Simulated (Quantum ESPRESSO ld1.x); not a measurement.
All-electron atom: U56+ in [Kr]. Method: scalar-relativistic Kohn-Sham, LDA (Slater exchange, Perdew-Zunger correlation), spin-polarised, spherical densities, point nucleus; computed with ld1.x of Quantum ESPRESSO 7.5.

Normalised radial functions P(r) = r R(r), r in bohr:

```
   r/bohr * 3p, o 3d, + 4p (the largest magnitude, 2.85, reaches the edge; | marks zero, & curves that meet)
0.0008746                             &
0.0009861                             &
 0.001112                             &
 0.001254                             &
 0.001413                             &
 0.001581                             &
 0.001782                             &*
  0.00201                             &*
 0.002266                             &*
 0.002555                             o&
 0.002881                             o&
 0.003222                             o&
 0.003633                             o+*
 0.004096                             o+*
 0.004618                             o+*
 0.005207                             o +*
 0.005871                             o +*
 0.006566                             o + *
 0.007404                             o  +*
 0.008348                             o  + *
 0.009412                             o   + *
  0.01061                             o   +  *
  0.01187                             |o   +  *
  0.01338                             |o    +  *
  0.01509                             |o    +    *
  0.01701                             | o    +    *
  0.01918                             | o     +    *
  0.02163                             |  o    +     *
  0.02419                             |  o     +     *
  0.02727                             |   o    +      *
  0.03075                             |     o  +      *
  0.03467                             |      o +      *
  0.03909                             |       +o     *
  0.04408                             |     +    o *
   0.0493                             |    +    *  o
  0.05559                             | +   *         o
  0.06268                            +|*                o
  0.07067                        +*   |                    o
  0.07968                   * +       |                      o
  0.08912             *     +         |                        o
   0.1005        *        +           |                         o
   0.1133     *          +            |                          o
   0.1277  *              +           |                         o
    0.144  *                  +       |                        o
   0.1624    *                    +   |                     o
   0.1816      *                      | +                o
   0.2048           *                 |        +     o
   0.2309               *             |          o  +
   0.2603                   *         |       o          +
   0.2935                       *     |    o              +
   0.3309                          *  |  o                +
   0.3702                           * | o              +
   0.4174                            *|o           +
   0.4706                             &        +
   0.5306                             &     +
   0.5982                             &  +
   0.6745                             &+
   0.7544                             &+
   0.8506                             &
   0.9591                             &
```

3p: eigenvalue -7455.6 eV, 1 radial node at r = 0.0644 bohr, <r> = 0.149 bohr, 90 % of the charge inside 0.223 bohr. 3d: eigenvalue -6599.2 eV, 0 radial nodes, <r> = 0.135 bohr, 90 % of the charge inside 0.208 bohr. 4p: eigenvalue -3652.8 eV, 2 radial nodes at r = 0.0600, 0.174 bohr, <r> = 0.304 bohr, 90 % of the charge inside 0.434 bohr.

Run time: the calculation behind this took 0.74 s (wall time) on one thread (processor not recorded).
